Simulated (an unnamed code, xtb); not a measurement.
One start relaxed at several levels (xtb for GFN2-xTB, else the unnamed code in def2-TZVP; correlated levels with the program's default frozen cores; the unnamed code runs restricted): ZnBr2, start shape: linear.

```xyz
3

Zn     0.0000     0.0000     0.0000
Br     0.7697     1.6315     1.7173
Br    -0.7697    -1.6315    -1.7173
```
Charge 0, spin multiplicity 1.

MP2 started from a stationary point reached with B3LYP (VWN5)/def2-TZVP. Bonds are judged by distance (1.2 times the sum of covalent radii, 1.32 for bridging hydrogen, 1.5 where pieces are held stiffly; atoms across a flat four-ring of two O, N, S or halogen bridges, and doubly bridged s-block atoms, are not joined).

```
level                          first stationary point  lowering from it (kcal/mol)     final structure  point group  Br–Zn bonds (Å)  lowest mode (cm⁻¹)  rough cost (core-s, shared machine)
------------  ---------------------------------------  ---------------------------  ------------------  -----------  ---------------  ------------------  -----------------------------------
GFN2-xTB      very flat minimum (lowest mode 13 cm⁻¹)                          0.0  same bonds, linear          D∞h            2.281                  13                                    -
PBE                                           minimum                          0.0  same bonds, linear          D∞h            2.235                  80                                   50
B3LYP (VWN5)                                  minimum                          0.0  same bonds, linear          D∞h            2.244                  80                                  100
MP2                                           minimum                          0.0  same bonds, linear          D∞h            2.214                  81       200 (from a pre-relaxed start)
```

MP2: Frozen core orbitals: 23, fewer than the noble-gas cores hold.
